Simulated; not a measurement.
Species: Pu. Configuration: [Rn] 5f6 7s2. All-electron calculation, scalar-relativistic Kohn-Sham, BLYP, spin-unpolarised, spherical densities, point nucleus. Program: a radial shooting solver on a logarithmic mesh with Libxc functionals.

Normalised radial functions P(r) = r R(r), r in bohr:

| r | 5f |
|---|---|
| 0.001197 | 0.0000 |
| 0.001934 | 0.0000 |
| 0.003125 | 0.0000 |
| 0.005091 | 0.0000 |
| 0.008228 | 0.0001 |
| 0.0133 | 0.0004 |
| 0.02166 | 0.0020 |
| 0.03501 | 0.0100 |
| 0.05657 | 0.0420 |
| 0.09216 | 0.1427 |
| 0.1489 | 0.3328 |
| 0.2407 | 0.4392 |
| 0.3921 | 0.0868 |
| 0.6337 | -0.5981 |
| 1.024 | -0.8904 |
| 1.668 | -0.6340 |
| 2.696 | -0.2968 |
| 4.357 | -0.1050 |
| 7.098 | -0.0263 |
| 11.47 | -0.0039 |

5f: eigenvalue -1.751 eV, 1 radial node at r = 0.418 bohr, <r> = 1.45 bohr, 90 % of the charge inside 2.42 bohr.

The run behind this took 0.2 s on one thread (processor not recorded).
